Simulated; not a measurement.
Q: The mean radii <r> (bohr) of the occupied orbitals of an atom or ion are listed with their occupations. All-electron calculation, non-relativistic Kohn-Sham, TPSS, spin-polarised, spherical densities, point nucleus; meta-GGA in the generalised Kohn-Sham scheme. Program: a radial shooting solver on a logarithmic mesh with Libxc functionals.

orbital  occ.      <r>
1s up       1  0.01798
1s down     1  0.01797
2s up       1  0.07346
2s down     1  0.07364
2p up       3  0.06178

Name the element and its charge. Open shells, if any, are filled with parallel spins first.

A: Z = 84, polonium, charge +77: Po77+ in [He] 2s2 2p3. The 1s radius gives Z: for a bare nucleus <r> = 1.5/Z, 0.01786 bohr for Z = 84, and screening makes it slightly larger (0.01798 here). The occupations add up to 7, and the charge is Z minus that.

The calculation behind this took 0.05 s on one thread (processor not recorded).
